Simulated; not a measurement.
Molecule: WF (charge 0, quartet). SMILES: [F][W]
Geometry from a B3LYP-D3(BJ)/def2-TZVP optimisation:
```
W
F 1 1.8348
```
Charge 0, spin multiplicity 4. The quartet is the spin state that was set and need not be the ground state of WF; the sextet is not compared here.

Wanted: vertical electron affinity (to the quintet state of charge -1; a negative value means that the extra electron is unbound and the number depends on the basis; each state is the SCF solution reached for its spin; in def2-QZVPPD the UHF <S^2> is 6.43 for the quintet (pure: 6.00) and 4.23 for the quartet (pure: 3.75); for the quintet T1 is 0.082; for the quartet the Hartree-Fock reference is unstable and T1 is 0.070), in eV. Conventions: valence correlation only, UHF/UKS for unpaired electrons, spin-orbit terms neglected. The frozen core is the preceding noble-gas configuration, with the filled d and f shells of earlier blocks. Past Kr the def2 sets carry scalar-relativistic core potentials. Rows without aug- sets lack part of the diffuse shells that anions need, so they hang on the basis. 

| level | program | vertical electron affinity (eV) |
|---|---|---|
| r2SCAN/def2-TZVPD | unnamed code | 1.43 |
| wB97M-V/def2-TZVPD | unnamed code | (withheld) |
| CCSD/def2-TZVPPD | unnamed code | 1.41 |
| CCSD(T)/def2-TZVPPD | unnamed code | 1.41 |
| CCSD(T)/def2-QZVPPD | unnamed code | 1.47 |

Question: What belongs in the gap?

Answer: 
- wB97M-V/def2-TZVPD, vertical electron affinity (eV): 1.44
